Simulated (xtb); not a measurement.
C2H10Ga2O2, singlet, from a rough starting geometry (GFN-xTB shapes and energies of metal compounds can be far from the true ones); GFN2-xTB run with xtb 6.7.1.

Input for xtb:
```
$ xtb mol.xyz --gfn 2 --opt vtight --json

# file mol.xyz
16

Ga     1.46441328    -0.26347065    -0.03731887
Ga    -1.45555276     0.26690199    -0.26138161
O      0.24303405     1.24658985     0.01161214
C      0.44559800     2.69720720     0.33641007
H      1.36277371     2.72959820     1.00078502
H      0.58944708     3.20915656    -0.59284125
H     -0.35921968     3.01719516     0.82716352
H      2.17683761    -0.44936019     1.27124629
H      2.13625782    -0.24899610    -1.52123528
O     -0.21958550    -1.23672943    -0.17203598
C     -0.50178015    -2.65951163    -0.07918230
H     -1.54234692    -2.76736117     0.18445473
H     -0.31581070    -3.19442489    -0.99066762
H      0.12287993    -3.05452374     0.65910091
H     -2.32150255     0.33475247     1.06356885
H     -1.99917738     0.49622274    -1.73288002
```

It wrote (shortened):

```
   ID    Z sym.   atoms
    1   31 Ga     1, 2
    2    8 O      3, 10
    3    6 C      4, 11
    4    1 H      5-9, 12-16

           -------------------------------------------------
          |                Calculation Setup                |
           -------------------------------------------------

molecular fragmentation (1/2 indicates fragments):
1111111111111112
# atoms in fragment 1/2:    15     1
 fragment masses (1/2) :      204.54        1.01
CMA distance (Bohr)    :   4.994
constraining FC (au)   :  0.0500

           -------------------------------------------------
          |                 G F N 2 - x T B                 |
           -------------------------------------------------

          ...................................................
          :                      SETUP                      :
          :.................................................:
          :  # basis functions                  46          :
          :  # atomic orbitals                  44          :
          :  # shells                           24          :
          :  # electrons                        36          :
          :  max. iterations                   250          :
          :  Hamiltonian                  GFN2-xTB          :
          :  restarted?                      false          :
          :  GBSA solvation                  false          :
          :  PC potential                    false          :
          :  electronic temp.          300.0000000     K    :
          :  accuracy                    1.0000000          :
          :  -> integral cutoff          0.2500000E+02      :
          :  -> integral neglect         0.1000000E-07      :
          :  -> SCF convergence          0.1000000E-05 Eh   :
          :  -> wf. convergence          0.1000000E-03 e    :
          :  Broyden damping             0.4000000          :
          :  net charge                          0          :
          :  unpaired electrons                  0          :
          ...................................................

 iter      E             dE          RMSdq      gap      omega  full diag
   1    -19.9789479 -0.199789E+02  0.137E+01    7.18       0.0  T
   2    -20.1317183 -0.152770E+00  0.101E+01    6.65       1.0  T
   3    -20.1314243  0.294018E-03  0.161E+00    6.35       1.0  T
   4    -20.1343561 -0.293183E-02  0.497E-01    6.42       1.0  T
   5    -20.1344749 -0.118799E-03  0.217E-01    6.42       1.0  T
   6    -20.1344801 -0.516855E-05  0.616E-02    6.43       1.0  T
   7    -20.1344809 -0.756340E-06  0.248E-02    6.43       1.0  T
   8    -20.1344810 -0.105261E-06  0.505E-03    6.43       5.0  T
   9    -20.1344810 -0.639020E-08  0.112E-03    6.43      22.3  T
  10    -20.1344810 -0.412307E-09  0.466E-04    6.43      53.6  T
  11    -20.1344810 -0.719638E-10  0.852E-05    6.43     293.3  T

   *** convergence criteria satisfied after 11 iterations ***

         :::::::::::::::::::::::::::::::::::::::::::::::::::::
         ::                     SUMMARY                     ::
         :::::::::::::::::::::::::::::::::::::::::::::::::::::
         :: total energy             -19.980043681868 Eh    ::
         :: gradient norm              0.141773546619 Eh/a0 ::
         :: HOMO-LUMO gap              6.433669545942 eV    ::
         ::.................................................::
         :: SCC energy               -20.134450766731 Eh    ::
         :: -> isotropic ES            0.076196038271 Eh    ::
         :: -> anisotropic ES         -0.001232866233 Eh    ::
         :: -> anisotropic XC          0.006480171204 Eh    ::
         :: -> dispersion             -0.011160796818 Eh    ::
         :: repulsion energy           0.154407084863 Eh    ::
         :: add. restraining           0.000000000000 Eh    ::
         :: total charge               0.000000000000 e     ::
         :::::::::::::::::::::::::::::::::::::::::::::::::::::

      -----------------------------------------------------------
     |                   =====================                   |
     |                        A N C O P T                        |
     |                   =====================                   |
     |               Approximate Normal Coordinate               |
     |                Rational Function Optimizer                |
      -----------------------------------------------------------
      -----------------------------------------------------------
     |                   =====================                   |
     |                        A N C O P T                        |
     |                   =====================                   |
     |               Approximate Normal Coordinate               |
     |                Rational Function Optimizer                |
      -----------------------------------------------------------

          ...................................................
          :                      SETUP                      :
          :.................................................:
          :   optimization level         verytight          :
          :   max. optcycles                   320          :
          :   ANC micro-cycles                  20          :
          :   degrees of freedom                42          :
          :.................................................:
          :   RF solver                   davidson          :
          :   write xtbopt.log                true          :
          :   linear?                        false          :
          :   energy convergence         0.1000000E-06 Eh   :
          :   grad. convergence          0.2000000E-03 Eh/α :
          :   maxmium RF displ.          1.0000000          :
          :   Hlow (freq-cutoff)         0.1000000E-01      :
          :   Hmax (freq-cutoff)         5.0000000          :
          :   S6 in model hess.         20.0000000          :
[...]
 * total energy  :   -19.9956714 Eh     change       -0.2986428E-06 Eh
 * total energy  :   -19.9956718 Eh     change       -0.4238165E-06 Eh
 * total energy  :   -19.9956724 Eh     change       -0.5710528E-06 Eh
 * total energy  :   -19.9956729 Eh     change       -0.4564250E-06 Eh
 * total energy  :   -19.9956733 Eh     change       -0.3995447E-06 Eh
 * total energy  :   -19.9956737 Eh     change       -0.4119969E-06 Eh
 * total energy  :   -19.9956740 Eh     change       -0.3433205E-06 Eh
 * total energy  :   -19.9956743 Eh     change       -0.2666476E-06 Eh
 * total energy  :   -19.9956745 Eh     change       -0.1984060E-06 Eh
 * total energy  :   -19.9956747 Eh     change       -0.1987220E-06 Eh
 * total energy  :   -19.9956748 Eh     change       -0.1171112E-06 Eh
 * total energy  :   -19.9956749 Eh     change       -0.5554810E-07 Eh
   *** GEOMETRY OPTIMIZATION CONVERGED AFTER 33 ITERATIONS ***
         :: total energy             -19.995674850089 Eh    ::
[...]
          |                Property Printout                |
           -------------------------------------------------

    * Orbital Energies and Occupations

         #    Occupation            Energy/Eh            Energy/eV
      -------------------------------------------------------------
         1        2.0000           -0.7061239             -19.2146
       ...           ...                  ...                  ...
         6        2.0000           -0.5781637             -15.7326
         7        2.0000           -0.5530719             -15.0499
         8        2.0000           -0.5503269             -14.9752
         9        2.0000           -0.5471382             -14.8884
        10        2.0000           -0.5371371             -14.6162
        11        2.0000           -0.5207990             -14.1717
        12        2.0000           -0.5150626             -14.0156
        13        2.0000           -0.4629436             -12.5973
        14        2.0000           -0.4602242             -12.5233
        15        2.0000           -0.4419472             -12.0260
        16        2.0000           -0.4399440             -11.9715
        17        2.0000           -0.4256489             -11.5825
        18        2.0000           -0.4140690             -11.2674 (HOMO)
        19                         -0.1605889              -4.3698 (LUMO)
        20                         -0.1502104              -4.0874
        21                         -0.1464559              -3.9853
        22                         -0.1260539              -3.4301
        23                         -0.1236534              -3.3648
        24                         -0.0382784              -1.0416
        25                         -0.0302177              -0.8223
        26                         -0.0098644              -0.2684
        27                          0.0025738               0.0700
        28                          0.0259249               0.7055
        29                          0.0677568               1.8438
       ...                                ...                  ...
        44                          1.4942253              40.6599
      -------------------------------------------------------------
                  HL-Gap            0.2534801 Eh            6.8975 eV
             Fermi-level           -0.2873290 Eh           -7.8186 eV

     #   Z          covCN         q      C6AA      α(0)
     1  31 Ga       3.770     0.213   213.316    32.753
     2  31 Ga       3.771     0.213   213.320    32.754
     3   8 O        2.302    -0.324    19.378     5.945
     4   6 C        3.632     0.059    19.980     6.435
     5   1 H        0.924     0.053     2.281     2.362
     6   1 H        0.924     0.051     2.305     2.374
     7   1 H        0.924     0.053     2.281     2.362
     8   1 H        0.907    -0.056     4.241     3.221
     9   1 H        0.907    -0.050     4.095     3.166
    10   8 O        2.302    -0.324    19.378     5.945
    11   6 C        3.632     0.059    19.980     6.435
    12   1 H        0.924     0.053     2.282     2.362
    13   1 H        0.924     0.051     2.305     2.374
    14   1 H        0.924     0.053     2.281     2.362
    15   1 H        0.907    -0.056     4.240     3.221
    16   1 H        0.907    -0.050     4.095     3.166

 Mol. C6AA /au·bohr⁶  :       3981.179667
 Mol. C8AA /au·bohr⁸  :     202798.145028
 Mol. α(0) /au        :        117.238081

Wiberg/Mayer (AO) data.
largest (>0.10) Wiberg bond orders for each atom

 ---------------------------------------------------------------------------
     #   Z sym  total        # sym  WBO       # sym  WBO       # sym  WBO
 ---------------------------------------------------------------------------
     1  31 Ga   3.010 --     8 H    0.799     9 H    0.798     3 O    0.646
                            10 O    0.646
     2  31 Ga   3.010 --    15 H    0.799    16 H    0.798    10 O    0.646
                             3 O    0.646
     3   8 O    2.420 --     4 C    0.956     2 Ga   0.646     1 Ga   0.646
     4   6 C    3.945 --     6 H    0.977     5 H    0.973     7 H    0.973
                             3 O    0.956
     5   1 H    0.997 --     4 C    0.973
     6   1 H    0.997 --     4 C    0.977
     7   1 H    0.997 --     4 C    0.973
     8   1 H    0.997 --     1 Ga   0.799     9 H    0.128
     9   1 H    0.998 --     1 Ga   0.798     8 H    0.128
    10   8 O    2.420 --    11 C    0.956     2 Ga   0.646     1 Ga   0.646
    11   6 C    3.945 --    13 H    0.977    14 H    0.973    12 H    0.973
                            10 O    0.956
    12   1 H    0.997 --    11 C    0.973
    13   1 H    0.997 --    11 C    0.977
    14   1 H    0.997 --    11 C    0.973
    15   1 H    0.997 --     2 Ga   0.799    16 H    0.128
    16   1 H    0.998 --     2 Ga   0.798    15 H    0.128
 ---------------------------------------------------------------------------

Topologies differ in total number of bonds
Writing topology from bond orders to xtbtopo.mol

molecular dipole:
                 x           y           z       tot (Debye)
 q only:       -0.007      -0.006       0.100
   full:       -0.005      -0.006       0.090       0.228
molecular quadrupole (traceless):
                xx          xy          yy          xz          yz          zz
 q only:       -3.767       2.471       9.506       0.305       1.153      -5.739
  q+dip:       -8.896       3.366       8.878      -0.445       0.811       0.018
   full:       -6.180       3.598      13.095       0.287       1.538      -6.915

optimized geometry written to: xtbopt.xyz

           -------------------------------------------------
          | TOTAL ENERGY              -19.995674850089 Eh   |
          | GRADIENT NORM               0.000051654038 Eh/α |
          | HOMO-LUMO GAP               6.897545080526 eV   |
           -------------------------------------------------
```
